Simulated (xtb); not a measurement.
C8H14Pt, quintet, at a GFN2-xTB geometry of the parent state (such geometries of metal compounds can be far from the true shape) (another spin typed on purpose, not shown lowest); GFN2-xTB run with xtb.

xtb was given this input:
```
$ xtb mol.xyz --gfn 2 --chrg 0 --uhf 4 --json

# file mol.xyz
23

Pt     0.23665188     0.07965162     0.01883613
C     -1.32198396    -1.60420434     0.38348031
C     -1.30724301    -1.30506731    -1.00612455
C     -1.77317875     0.01982401    -1.16693467
C     -2.02422973     0.56002914     0.11503446
C     -1.76291452    -0.45721237     1.07296765
H     -1.15742121    -2.57858202     0.81840017
H     -1.16058169    -2.02123098    -1.80046326
H     -1.99263019     0.50122224    -2.10810169
H     -2.51441732     1.50049955     0.31654248
H     -1.99379500    -0.40292417     2.12624588
C      1.04055881     1.24735131     1.51785407
H      0.93660734     0.69375328     2.45523805
H      0.44354813     2.16136157     1.57751792
H      2.08619483     1.52599043     1.39779814
C      1.22608262     1.27537804    -1.33756058
H      0.65554629     2.20418710    -1.42720942
H      1.21302328     0.75402307    -2.29894153
H      2.25740630     1.52632325    -1.09548220
C      1.93708907    -1.08479146     0.11594111
H      1.94092812    -1.73377067    -0.76394951
H      1.85853415    -1.70445352     1.01361225
H      2.88312695    -0.54706789     0.15162773
```

Task: What does xtb print? Leave out banner, timings and long lists.

Result: 
```
   ID    Z sym.   atoms
    1   78 Pt     1
    2    6 C      2-6, 12, 16, 20
    3    1 H      7-11, 13-15, 17-19, 21-23

           -------------------------------------------------
          |                Calculation Setup                |
           -------------------------------------------------

molecular fragmentation (1/2 indicates fragments):
11111111111111111112222
# atoms in fragment 1/2:    19     4
 fragment masses (1/2) :      290.25       15.03
CMA distance (Bohr)    :   4.550
constraining FC (au)   :  0.0500

           -------------------------------------------------
          |                 G F N 2 - x T B                 |
           -------------------------------------------------

          ...................................................
          :                      SETUP                      :
          :.................................................:
          :  # basis functions                  56          :
          :  # atomic orbitals                  55          :
          :  # shells                           33          :
          :  # electrons                        56          :
          :  max. iterations                   250          :
          :  Hamiltonian                  GFN2-xTB          :
          :  restarted?                      false          :
          :  GBSA solvation                  false          :
          :  PC potential                    false          :
          :  electronic temp.          300.0000000     K    :
          :  accuracy                    1.0000000          :
          :  -> integral cutoff          0.2500000E+02      :
          :  -> integral neglect         0.1000000E-07      :
          :  -> SCF convergence          0.1000000E-05 Eh   :
          :  -> wf. convergence          0.1000000E-03 e    :
          :  Broyden damping             0.4000000          :
          :  net charge                          0          :
          :  unpaired electrons                  4          :
          ...................................................

 iter      E             dE          RMSdq      gap      omega  full diag
   1    -28.5973531 -0.285974E+02  0.612E+00    2.95       0.0  T
   2    -28.0824996  0.514854E+00  0.579E+00    0.67       1.0  T
   3    -28.6788071 -0.596308E+00  0.349E+00    2.87       1.0  T
   4    -28.8864085 -0.207601E+00  0.104E+00    1.64       1.0  T
   5    -28.8739166  0.124919E-01  0.142E+00    1.64       1.0  T
   6    -28.8883729 -0.144563E-01  0.681E-01    1.46       1.0  T
   7    -28.8901929 -0.182001E-02  0.333E-01    1.45       1.0  T
   8    -28.8905333 -0.340417E-03  0.121E-01    1.46       1.0  T
   9    -28.8905777 -0.443987E-04  0.578E-02    1.45       1.0  T
  10    -28.8905940 -0.162539E-04  0.173E-02    1.44       1.2  T
  11    -28.8905937  0.222521E-06  0.148E-02    1.44       1.4  T
  12    -28.8905948 -0.103554E-05  0.866E-03    1.45       2.4  T
  13    -28.8905955 -0.721638E-06  0.188E-03    1.45      11.1  T
  14    -28.8905955 -0.203151E-07  0.832E-04    1.45      25.1  T
  15    -28.8905955 -0.433800E-08  0.522E-04    1.44      39.9  T

   *** convergence criteria satisfied after 15 iterations ***

         :::::::::::::::::::::::::::::::::::::::::::::::::::::
         ::                     SUMMARY                     ::
         :::::::::::::::::::::::::::::::::::::::::::::::::::::
         :: total energy             -28.489998419204 Eh    ::
         :: gradient norm              0.140281497224 Eh/a0 ::
         :: HOMO-LUMO gap              1.444939974904 eV    ::
         ::.................................................::
         :: SCC energy               -28.890389331189 Eh    ::
         :: -> isotropic ES            0.011924855746 Eh    ::
         :: -> anisotropic ES          0.004748356824 Eh    ::
         :: -> anisotropic XC          0.015402369133 Eh    ::
         :: -> dispersion             -0.020371607921 Eh    ::
         :: repulsion energy           0.400390911986 Eh    ::
         :: add. restraining           0.000000000000 Eh    ::
         :: total charge              -0.000000000001 e     ::
         :::::::::::::::::::::::::::::::::::::::::::::::::::::

           -------------------------------------------------
          |                Property Printout                |
           -------------------------------------------------

    * Orbital Energies and Occupations

         #    Occupation            Energy/Eh            Energy/eV
      -------------------------------------------------------------
         1        2.0000           -0.6819552             -18.5569
       ...           ...                  ...                  ...
        18        2.0000           -0.4396342             -11.9631
        19        2.0000           -0.4392997             -11.9540
        20        2.0000           -0.4384492             -11.9308
        21        2.0000           -0.4178820             -11.3711
        22        2.0000           -0.4170605             -11.3488
        23        2.0000           -0.4165832             -11.3358
        24        2.0000           -0.3957731             -10.7695
        25        2.0000           -0.3956723             -10.7668
        26        1.9943           -0.3821794             -10.3996
        27        1.0030           -0.3717815             -10.1167
        28        1.0027           -0.3716643             -10.1135
        29        1.0000           -0.2349579              -6.3935
        30        1.0000           -0.2334866              -6.3535 (HOMO)
        31                         -0.1803861              -4.9086 (LUMO)
        32                         -0.1803339              -4.9071
        33                          0.1017012               2.7674
        34                          0.1020713               2.7775
        35                          0.1247298               3.3941
        36                          0.1525539               4.1512
        37                          0.1808055               4.9200
        38                          0.1822718               4.9599
        39                          0.2016465               5.4871
        40                          0.2094910               5.7005
        41                          0.2158597               5.8738
       ...                                ...                  ...
        55                          2.2940330              62.4238
      -------------------------------------------------------------
                  HL-Gap            0.0531006 Eh            1.4449 eV
             Fermi-level           -0.2922194 Eh           -7.9517 eV

     #   Z          covCN         q      C6AA      α(0)
     1  78 Pt       6.344    -0.148   375.591    33.978
     2   6 C        3.727    -0.014    20.927     6.531
     3   6 C        3.738    -0.004    20.726     6.496
     4   6 C        3.714    -0.021    21.080     6.560
     5   6 C        3.738    -0.004    20.726     6.496
     6   6 C        3.727    -0.014    20.927     6.531
     7   1 H        0.926     0.053     2.279     2.361
     8   1 H        0.926     0.054     2.265     2.354
     9   1 H        0.926     0.052     2.290     2.367
    10   1 H        0.926     0.054     2.265     2.354
    11   1 H        0.926     0.053     2.279     2.361
    12   6 C        3.683    -0.147    23.560     6.950
    13   1 H        0.924     0.044     2.390     2.418
    14   1 H        0.924     0.044     2.403     2.424
    15   1 H        0.925     0.037     2.491     2.468
    16   6 C        3.683    -0.146    23.544     6.948
    17   1 H        0.924     0.045     2.388     2.416
    18   1 H        0.924     0.045     2.388     2.416
    19   1 H        0.925     0.037     2.491     2.468
    20   6 C        3.683    -0.147    23.560     6.950
    21   1 H        0.924     0.044     2.403     2.424
    22   1 H        0.924     0.044     2.390     2.418
    23   1 H        0.925     0.037     2.491     2.468

 Mol. C6AA /au·bohr⁶  :       6107.908170
 Mol. C8AA /au·bohr⁸  :     223206.908013
 Mol. α(0) /au        :        121.156776

Wiberg/Mayer (AO) data.
largest (>0.10) Wiberg bond orders for each atom

 ---------------------------------------------------------------------------
     #   Z sym  total        # sym  WBO       # sym  WBO       # sym  WBO
 ---------------------------------------------------------------------------
     1  78 Pt   4.589 --    16 C    0.754    12 C    0.751    20 C    0.751
                             2 C    0.353     6 C    0.353     5 C    0.352
                             3 C    0.352     4 C    0.352
     2   6 C    3.963 --     3 C    1.282     6 C    1.231     7 H    0.954
                             1 Pt   0.353
     3   6 C    3.968 --     2 C    1.282     4 C    1.250     8 H    0.954
                             1 Pt   0.352
     4   6 C    3.959 --     3 C    1.250     5 C    1.250     9 H    0.954
                             1 Pt   0.352
     5   6 C    3.968 --     6 C    1.282     4 C    1.250    10 H    0.954
                             1 Pt   0.352
     6   6 C    3.963 --     5 C    1.282     2 C    1.231    11 H    0.954
                             1 Pt   0.353
     7   1 H    0.997 --     2 C    0.954
     8   1 H    0.996 --     3 C    0.954
     9   1 H    0.997 --     4 C    0.954
    10   1 H    0.996 --     5 C    0.954
    11   1 H    0.997 --     6 C    0.954
    12   6 C    3.755 --    15 H    0.959    14 H    0.917    13 H    0.916
                             1 Pt   0.751
    13   1 H    0.997 --    12 C    0.916
    14   1 H    0.997 --    12 C    0.917
    15   1 H    0.998 --    12 C    0.959
    16   6 C    3.757 --    19 H    0.959    17 H    0.916    18 H    0.916
                             1 Pt   0.754
    17   1 H    0.997 --    16 C    0.916
    18   1 H    0.997 --    16 C    0.916
    19   1 H    0.998 --    16 C    0.959
    20   6 C    3.755 --    23 H    0.959    21 H    0.917    22 H    0.916
                             1 Pt   0.751
    21   1 H    0.997 --    20 C    0.917
    22   1 H    0.997 --    20 C    0.916
    23   1 H    0.998 --    20 C    0.959
 ---------------------------------------------------------------------------

Topologies differ in total number of bonds
Writing topology from bond orders to xtbtopo.mol

molecular dipole:
                 x           y           z       tot (Debye)
 q only:       -0.853      -0.289      -0.064
   full:       -1.027      -0.350      -0.074       2.765
molecular quadrupole (traceless):
                xx          xy          yy          xz          yz          zz
 q only:       -0.062      -0.046       0.069      -0.043       0.063      -0.008
  q+dip:       -3.740      -2.044       1.579      -0.469      -0.090       2.161
   full:       -2.220      -1.219       0.958      -0.295      -0.023       1.262

           -------------------------------------------------
          | TOTAL ENERGY              -28.489998419204 Eh   |
          | GRADIENT NORM               0.140281497224 Eh/α |
          | HOMO-LUMO GAP               1.444939974904 eV   |
           -------------------------------------------------

normal termination of xtb
```
